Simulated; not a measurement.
Correlation energies from several functionals, in hartree. Species: H 1s1; Po+ [Hg] 6p3. Calculated with a radial shooting solver on a logarithmic mesh with Libxc functionals: non-relativistic Kohn-Sham, LDA (Slater exchange, Perdew-Wang correlation), spin-polarised, spherical densities, point nucleus. Every spin shell is full or empty, so the densities are truly spherical. Functionals are evaluated on that one density, not self-consistently.

| functional | H | Po+ |
|---|---|---|
| PW92 | -0.021698 | -8.6983 |
| VWN5 | -0.021658 | -8.7338 |
| PZ | -0.021838 | -8.7046 |
| Chachiyo | -0.021735 | -8.6037 |
| PBE | -0.0057148 | -5.1294 |
| PBEsol | -0.0076615 | -5.7397 |
| LYP | 0 | -4.5057 |
| PW91 | -0.0063152 | -5.5028 |
| AM05 | -0.018959 | -8.2057 |
| OP (B88) | 0 | -4.4156 |
| SCAN | 0 | -5.1609 |
| r2SCAN | 0 | -5.1792 |
| B95 | 0 | -6.3716 |
| Tao-Mo | 0 | -5.0151 |

Run times: of two timed runs behind this, the shorter needed 0.15 s of wall time and the longer 0.72 s, on one thread (processor not recorded).
